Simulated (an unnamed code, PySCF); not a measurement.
Reaction R1 + R2 → P1, each structure at its B3LYP-D3(BJ)/def2-TZVP stationary point, reached from a drawn start (curvature not checked).
R1: SiF4 (SMILES F[Si](F)(F)F), charge 0, multiplicity 1.
R2, H2O (SMILES O) (charge 0, multiplicity 1):
```xyz
3

O      0.0000     0.0000     0.3896
H      0.0000     0.7650    -0.1949
H      0.0000    -0.7650    -0.1949
```
P1, F4H2OSi (SMILES F[Si](F)(F)F.O) (charge 0, multiplicity 1):
```xyz
8

F      2.618    -0.217     0.564
Si     1.097    -0.144     0.157
F      0.773     1.378    -0.068
F      0.288    -0.744     1.364
F      0.933    -0.989    -1.150
O     -1.647     0.041    -0.501
H     -1.888     0.968    -0.600
H     -2.174    -0.292     0.233
```

P less R. No zero-point or thermal terms. One arrangement of each flexible species, with no search for the lowest. No counterpoise correction.

Cores are frozen in the correlated methods.

Codes used: the unnamed code with Gaussian orbitals; PySCF for the D3/D4 terms. Each number belongs to the level named beside it.

Total energies in hartree:

| structure | PBE/def2-TZVPPD | B3LYP-D3(BJ)/def2-TZVPPD | CCSD(T)/aug-cc-pV(T+d)Z |
|---|---|---|---|
| R1 | -688.811973 | -689.364339 | -688.338805 |
| R2 | -76.383563 | -76.470022 | -76.342293 |
| P1 | -765.199819 | -765.840461 | -764.688294 |

Question: Work out the reaction energy at each level in meV (1 hartree = 27211.38625 meV), and say how far PBE/def2-TZVPPD lies from CCSD(T)/aug-cc-pV(T+d)Z.

Answer: 
- PBE/def2-TZVPPD: (-765.199819) − (-688.811973) − (-76.383563) = -0.004283 hartree = -116.5 meV
- B3LYP-D3(BJ)/def2-TZVPPD: (-765.840461) − (-689.364339) − (-76.470022) = -0.006100 hartree = -166.0 meV
- CCSD(T)/aug-cc-pV(T+d)Z: (-764.688294) − (-688.338805) − (-76.342293) = -0.007196 hartree = -195.8 meV
PBE/def2-TZVPPD less CCSD(T)/aug-cc-pV(T+d)Z: 79.3 meV. CCSD(T)/aug-cc-pV(T+d)Z is the level counted from, the highest shown, and no exact or measured value.
